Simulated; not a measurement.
Effect of the nuclear size on the rutherfordium ion Rf+, [Rn] 5f14 6d1 7s2. All-electron calculation, Dirac Kohn-Sham, PBE, spin-unpolarised, spherical densities, finite nucleus; open shells fill j = l - 1/2 first; Fermi nuclear charge, rms radius 5.95 fm. Program: a radial shooting solver on a logarithmic mesh with Libxc functionals. The rms radius is varied about that value; shifts are against it.

rms radius (fm)  total energy shift (eV)  density at nucleus (e/bohr^3)  1s1/2 shift (meV)  2s1/2 shift (meV)  6s1/2 shift (meV)  6p1/2 shift (meV)  7s1/2 shift (meV)  6d3/2 shift (meV)  7p1/2 (empty) shift (meV)
5.3103                              -244                      1.876e+07             -90200             -17400              -64.7              -2.13              -5.49               4.00                       1.35
5.6317                              -123                      1.793e+07             -45400              -8770              -32.6              -1.08              -2.76               2.02                      0.682
5.9532                                 0                      1.719e+07              0.000              0.000              0.000              0.000              0.000              0.000                      0.000
6.5426                               229                      1.599e+07              84800              16400               60.8               2.04               5.15              -3.76                      -1.27
6.5723                               241                      1.594e+07              89100              17200               63.9               2.15               5.41              -3.96                      -1.33

Slopes of the eigenvalues against <r^2> in GHz/fm^2, as finite differences over the two radii next to the reference (eigenvalue slopes, not the field-shift constants of lines): 1s1/2 2840000, 2s1/2 548000, 6s1/2 2040, 6p1/2 68.1, 7s1/2 173, 6d3/2 -126, 7p1/2 (empty) -42.5.

Run times: 5 timed runs behind this needed 0.22 s of wall time each, on one thread (processor not recorded).
